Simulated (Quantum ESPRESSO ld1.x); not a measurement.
Problem. These are the eigenvalues of the occupied orbitals of an atom or ion with whole-number occupations (eV). Method: Dirac Kohn-Sham, PBE, spin-unpolarised, spherical densities, point nucleus; computed with ld1.x of Quantum ESPRESSO 7.5.

1s1/2: -150013
2s1/2: -29190.0
2p1/2: -28213.8
2p3/2: -21714.0
3s1/2: -7606.76
3p1/2: -7167.82
3p3/2: -5629.76
3d3/2: -4973.74
3d5/2: -4683.80
4s1/2: -2056.17
4p1/2: -1853.52
4p3/2: -1432.25
4d3/2: -1122.73
4d5/2: -1049.05
4f5/2: -641.201
4f7/2: -620.493
5s1/2: -485.294
5p1/2: -401.094
5p3/2: -290.121
5d3/2: -169.502
5d5/2: -153.233
6s1/2: -76.2319
6p1/2: -50.7931
6p3/2: -33.3483
5f5/2: -20.1005
5f7/2: -17.6542
7s1/2: -11.3307

Which element is it, and in what charge state? The configuration may be excited. Open shells, if any, fill j = l - 1/2 first.

Solution. Z = 102, nobelium, charge +1: No+ in [Rn] 5f13 7s2. The list shows which subshells hold electrons but not how many an open one holds; the 1s level, -5512.9 hartree, gives Z - s = 105.0 by -(Z - s)^2/2, which with screening and relativity narrows Z to a few neighbours, and the depths of the outer levels then fix element, charge and occupations together.

Time and hardware: the run behind this took 1.8 s of wall time on one thread (processor not recorded).
